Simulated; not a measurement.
`[CH3][Ga]([F])[SiH3]` + `C[Si](O)([SiH3])S` → `O[Si]([SiH3])([SiH3])S` + `[CH3][Ga]([CH3])[F]`  (redistribution)

Isolated molecules relaxed with PBE0-D4/def2-TZVP; ΔE leaves out vibrations. CBS: MP2 limit from def2 TZ/QZ plus the TZ coupled-cluster correction, frozen cores. Functionals use def2-TZVPP. B3LYP here is the variant with VWN-RPA as its local correlation; programs differ in this. For Ga outer-core shells are correlated without core-valence functions, which leaves a few kJ/mol of doubt a bond. Scalar relativity is left out up to krypton. Each species was taken in one conformer, which may not be the lowest.

| level | ΔE (kcal/mol) |
| --- | --- |
| ωB97X-V | 7.3 |
| B3LYP | 7.8 |

Q: What does CCSD(T)/CBS give? (Best estimate.)

A: the program gave: +6.7 kcal/mol. The listed levels differ from it by 0.6, 1.1 kcal/mol.

Largest T1 diagnostic among the species: 0.014.

In def2-TZVPP, CCSD(T) changes the Hartree–Fock value by −1.8 kcal/mol (the triples alone add −0.3 kcal/mol) and MP2 changes it by −2.1 kcal/mol.

CCSD(T)/CBS has its own doubt, a few kJ/mol and more with outer-core shells, so smaller differences from it don't rank the levels.

Wall times of runs on species here (10 to 13 atoms): PBE0-D4/def2-TZVPP single point (4 runs), 1.5 to 4.1 s each; CCSD(T)/def2-TZVPP single point (4 runs), 29 s to 4.6 min each. They ran on 4 threads of Arm Neoverse V2 or Intel Xeon 6975P-C (where recorded). Some hosts were shared with other jobs. The program was a development build.
